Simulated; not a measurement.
Values are calculated unless marked as measured or tabulated.
I+, 52 electrons, occupied as [Kr] 4d10 5s2 5p3.5 4f0.5 (fractional occupations, a model configuration). Level of theory: scalar-relativistic Kohn-Sham, SCAN, spin-polarised, spherical densities, finite nucleus; open shells are filled with parallel spins first (spin-orbit coupling, left out, can overturn this in heavy ions); meta-GGA in the generalised Kohn-Sham scheme; Fermi nuclear charge, rms radius 4.75 fm (a radial shooting solver on a logarithmic mesh with Libxc functionals).

Radial electron density D(r) = 4 pi r^2 rho(r):

```
   r/bohr * D(r) (the largest magnitude, 89.2, reaches the edge; | marks zero)
 0.001551 |  *
 0.001835 |  *
 0.002171 |   *
 0.002548 |     *
 0.003014 |      *
 0.003565 |         *
 0.004217 |           *
 0.004949 |              *
 0.005854 |                  *
 0.006925 |                      *
 0.008192 |                          *
 0.009614 |                              *
  0.01137 |                                   *
  0.01345 |                                      *
  0.01591 |                                         *
  0.01867 |                                         *
  0.02209 |                                         *
  0.02613 |                                       *
  0.03091 |                                     *
  0.03628 |                                    *
  0.04291 |                                     *
  0.05076 |                                         *
  0.06005 |                                              *
  0.07047 |                                                   *
  0.08336 |                                                      *
  0.09861 |                                                    *
   0.1167 |                                              *
   0.1369 |                                        *
   0.1619 |                                      *
   0.1916 |                                         *
   0.2266 |                                             *
   0.2659 |                                            *
   0.3146 |                                    *
   0.3721 |                         *
   0.4402 |                *
   0.5166 |              *
   0.6111 |                *
   0.7228 |                *
   0.8551 |              *
    1.003 |          *
    1.187 |      *
    1.404 |   *
    1.661 |  *
    1.949 | *
    2.306 | *
    2.728 |*
    3.227 |*
    3.786 *
    4.479 *
    5.299 *
    6.268 *
    7.355 *
    8.701 *
    10.29 *
    12.18 *
    14.29 *
     16.9 *
    19.99 *
    23.65 *
```

D(r) has 5 maxima, at r = 0.0191, 0.0840, 0.244, 0.700, 9.50 bohr, and minima at 0.0372, 0.159, 0.508, 5.83 bohr, inside which lie 1.99, 11.17, 28.92, 51.54 electrons.

Cost: the run behind this took 0.51 s (wall time) on one thread (processor not recorded).
